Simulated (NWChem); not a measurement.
System: CH5AlAsF; SMILES [CH3][Al]([AsH2])[F]

```xyz
9

Al    -0.0350     1.0176    -0.0011
As    -0.0006    -1.4084    -0.0464
H     -1.0466    -1.4580     1.0621
H      1.1636    -1.4273     0.9412
F     -1.5576     1.7127    -0.0250
C      1.4960     2.2153    -0.0267
H      1.3928     2.9618    -0.8317
H      2.4534     1.6892    -0.1633
H      1.5532     2.7763     0.9218
```
Atoms are numbered in this order, from 1.

All runs: NWChem. Geometry: optimised at PBE0/def2-SVP.

Task: Among these, which level gives the highest value of “highest occupied level (eV)”?
(A) PBE0/STO-3G
(B) PBE0/pcseg-2
(C) PBE0/aug-pcseg-1
(D) PBE0/def2-SVP

Result: A, PBE0/STO-3G. Values: PBE0/aug-pcseg-1 -7.31; PBE0/pcseg-2 -7.28; PBE0/def2-SVP -7.19; PBE0/STO-3G -3.76
